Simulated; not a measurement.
`C=CCN(CC)CC` + NH₃ → `C=CCN` + `CCNCC`  (substitution at a C–N bond)

Calculated with an electronic-structure code (gas phase, PBE0-D4/def2-TZVP geometries, no zero-point term in ΔE). CCSD(T)/CBS adds triple-zeta CCSD(T) − MP2 to the extrapolated MP2 energy (def2 sets, frozen cores). This one scheme is used for every species. Each species was taken in one conformer, which may not be the lowest.

`C=CCN(CC)CC`:

Cartesian coordinates in Å:
```
C 2.155 1.326 1.862
C 1.659 1.210 0.639
C 0.218 0.979 0.325
N 0.026 -0.129 -0.589
C -1.315 -0.181 -1.140
C -1.572 0.892 -2.181
C 0.482 -1.403 -0.059
C -0.283 -1.957 1.139
H 1.521 1.233 2.739
H 3.206 1.525 2.034
H 2.315 1.294 -0.225
H -0.353 0.868 1.264
H -0.171 1.880 -0.163
H -2.090 -0.123 -0.355
H -1.431 -1.161 -1.612
H -0.825 0.837 -2.976
H -2.562 0.759 -2.624
H -1.541 1.898 -1.757
H 0.445 -2.127 -0.879
H 1.536 -1.292 0.211
H 0.135 -2.923 1.433
H -0.216 -1.295 2.005
H -1.340 -2.110 0.911
```

NH₃:

Cartesian coordinates in Å:
```
N -0.004 -0.237 -0.152
H -0.713 -0.241 0.571
H 0.888 -0.102 0.307
H -0.170 0.581 -0.726
```

`C=CCN`:

```xyz
11

C    -0.124   -0.161    1.850
C     0.415   -0.242    0.644
C    -0.061    0.502   -0.559
N    -0.365   -0.417   -1.652
H     0.279   -0.712    2.692
H    -0.992    0.463    2.040
H     1.283   -0.884    0.491
H     0.703    1.253   -0.825
H    -0.971    1.052   -0.305
H    -0.624    0.102   -2.483
H     0.458   -0.957   -1.893
```

`CCNCC`:

```xyz
16

C     0.206    1.731   -1.263
C     1.158    0.773   -0.555
N     0.610   -0.509   -0.161
C    -0.453   -0.455    0.821
C    -0.888   -1.850    1.217
H     0.724    2.651   -1.547
H    -0.637    2.010   -0.629
H    -0.194    1.279   -2.176
H     1.554    1.253    0.347
H     2.021    0.580   -1.200
H     0.297   -1.021   -0.979
H    -0.063    0.073    1.699
H    -1.335    0.116    0.485
H    -0.042   -2.420    1.606
H    -1.668   -1.815    1.980
H    -1.292   -2.393    0.357
```

| level | ΔE (kcal/mol) |
| --- | --- |
| HF/def2-TZVPP | 0.0 |
| SCS-MP2/def2-TZVPP | 6.1 |

Task: What does CCSD(T)/CBS give? (An estimate is asked.)

Result: the program gave: +6.3 kcal/mol. The listed levels differ from it by -6.3, -0.2 kcal/mol.

Largest T1 diagnostic among the species: 0.010.

The D4 term adds +3.8 kcal/mol with B3LYP and +2.3 kcal/mol with PBE0; it sums over pairs of atoms, weighted by their polarisabilities, and B3LYP, whose exchange is more repulsive, gets the larger term. In def2-TZVPP, CCSD(T) changes the Hartree–Fock value by +6.5 kcal/mol (the triples alone add +1.1 kcal/mol) and MP2 changes it by +7.9 kcal/mol.

B3LYP here is the variant with VWN-RPA as its local correlation; programs differ in this.

CCSD(T)/CBS has its own doubt, a few kJ/mol and more with outer-core shells, so smaller differences from it don't rank the levels.

Wall times of runs on species here (4 to 23 atoms): PBE0-D4/def2-TZVPP single point (4 runs), 0.46 to 3.6 s each on 2 to 4 threads, plus one NVIDIA H100 GPU for one of the runs; PBE0-D4/def2-TZVP relaxation (4 runs), 2.4 to 24 s each on 2 to 4 threads, plus one NVIDIA H100 GPU for one of the runs; CCSD(T)/def2-TZVPP single point (4 runs), 1.6 s to 18 min each on 2 to 4 threads, plus one NVIDIA H100 GPU for one of the runs; PBE0-D4/def2-TZVP vibrational analysis (3 runs), 7.5 s to 4 min each on 2 to 4 threads. They ran on AMD EPYC 7R13 or Arm Neoverse V2 (where recorded). Some hosts and some GPUs were shared with other jobs. The program was a development build.
